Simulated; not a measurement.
Values are calculated unless marked as measured or tabulated.
All-electron atom: the astatine ion At77+ in [He] 2s2 2p4. Code: a radial shooting solver on a logarithmic mesh with Libxc functionals. Model: scalar-relativistic Kohn-Sham, PBEsol, spin-polarised, spherical densities, finite nucleus; open shells are filled with parallel spins first (spin-orbit coupling, left out, can overturn this in heavy ions); Fermi nuclear charge, rms radius 5.5391 fm.

Unscreened Slater integrals over Kohn-Sham orbitals (cm^-1). They are taken over the spin-up orbitals. Empty in this configuration: 3s.

integral,value
"F0(2p,2p)",3501900
"F2(2p,2p)",1654700
"F0(2p,2s)",3290300
"G1(2p,2s)",1894900
"F0(2p,1s)",4777100
"G1(2p,1s)",924940
"F0(2p,3s)",1716400
"G1(2p,3s)",186150
"F0(2s,2s)",3161200
"F0(2s,1s)",4505400
"G0(2s,1s)",483010
"F0(2s,3s)",1689600
"G0(2s,3s)",151390
"F0(1s,1s)",1.3741e+07
"F0(1s,3s)",2012700
"G0(1s,3s)",116290
"F0(3s,3s)",1316800

Derived for the open shells (J is the average intra-shell exchange parameter used in DFT+U). 2p: J = F2/5 = 330900 cm^-1.

The run behind this took 0.09 s of wall time on one thread (processor not recorded).
